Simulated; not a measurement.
Ionisation ladder of thulium, from Tm XXIII to Tm XLIV. Each ion is in the ground configuration listed by NIST, and IE = E(next ion) - E(this ion). Method: scalar-relativistic Kohn-Sham, PBEsol, spin-polarised, spherical densities, finite nucleus; open shells are filled with parallel spins first (spin-orbit coupling, left out, can overturn this in heavy ions); Fermi nuclear charge, rms radius 5.2256 fm; computed with a radial shooting solver on a logarithmic mesh with Libxc functionals.

species         configuration  E (hartree)  IE, Delta-SCF (eV)  -e(HOMO) (eV)     HOMO  <r> HOMO (bohr)  IE, NIST (eV)       kind  error (eV)
Tm XXIII        [Kr] 4d10 4f1  -13370.9142              610.30         588.84    4f up            0.508            603     theory        +7.3
Tm XXIV             [Kr] 4d10  -13348.4862              829.71         808.69       4d            0.507            825     theory        +4.7
Tm XXV               [Kr] 4d9  -13317.9948              872.90         851.64  4d down            0.502            866     theory        +6.9
Tm XXVI              [Kr] 4d8  -13285.9165              916.56         895.08  4d down            0.497            911     theory        +5.6
Tm XXVII             [Kr] 4d7  -13252.2335              960.66         938.99  4d down            0.493            958     theory        +2.7
Tm XXVIII            [Kr] 4d6  -13216.9298              1005.1         983.30  4d down            0.488           1004     theory        +1.1
Tm XXIX              [Kr] 4d5  -13179.9921              1061.9         1039.3    4d up            0.483           1050     theory       +11.9
Tm XXX               [Kr] 4d4  -13140.9679              1108.4         1085.6    4d up            0.479           1110     theory        -1.6
Tm XXXI              [Kr] 4d3  -13100.2345              1155.4         1132.3    4d up            0.474           1157     theory        -1.6
Tm XXXII             [Kr] 4d2  -13057.7752              1202.8         1179.5    4d up            0.470           1207     theory        -4.2
Tm XXXIII            [Kr] 4d1  -13013.5748              1250.5         1227.1    4d up            0.466           1255     theory        -4.5
Tm XXXIV                 [Kr]  -12967.6208              1463.1         1439.9       4p            0.462           1442     theory       +21.1
Tm XXXV     [Ar] 3d10 4s2 4p5  -12913.8525              1510.8         1487.8  4p down            0.459           1490     theory       +20.8
Tm XXXVI    [Ar] 3d10 4s2 4p4  -12858.3324              1557.8         1535.2  4p down            0.456           1542     theory       +15.8
Tm XXXVII   [Ar] 3d10 4s2 4p3  -12801.0828              1619.2         1595.4    4p up            0.453           1591     theory       +28.2
Tm XXXVIII  [Ar] 3d10 4s2 4p2  -12741.5779              1668.3         1644.6    4p up            0.450           1706     theory       -37.7
Tm XXXIX    [Ar] 3d10 4s2 4p1  -12680.2704              1716.6         1693.4    4p up            0.447           1761     theory       -44.4
Tm XL           [Ar] 3d10 4s2  -12617.1854              1898.6         1875.5       4s            0.435           1889     theory        +9.6
Tm XLI          [Ar] 3d10 4s1  -12547.4125              1953.9         1930.5    4s up            0.432           1945  semi-emp.        +8.7
Tm XLII             [Ar] 3d10  -12475.6090              3317.2         3261.7       3d            0.194           3298     theory       +19.2
Tm XLIII             [Ar] 3d9  -12353.7039              3432.0         3376.0  3d down            0.192           3409     theory       +23.0
Tm XLIV              [Ar] 3d8  -12227.5817              3547.8         3491.3  3d down            0.190           3528     theory       +19.8

Reference values: NIST Atomic Spectra Database (exp. = measured, semi-emp. = semi-empirical, theory = theoretical value adopted there). Errors are taken from the NIST values before rounding. The ionisation energy per charge of the ion left behind rises most, in proportion, at Tm XLII ([Ar] 3d10), from 47.655 to 78.981 eV. Open shells are spherical and high-spin; term and fine-structure splittings are not resolved. Spin-orbit splitting is averaged out at the scalar-relativistic level.

Cost: 23 timed runs behind this took 0.15 to 0.22 s of wall time each (median 0.18 s), on one thread (processor not recorded).
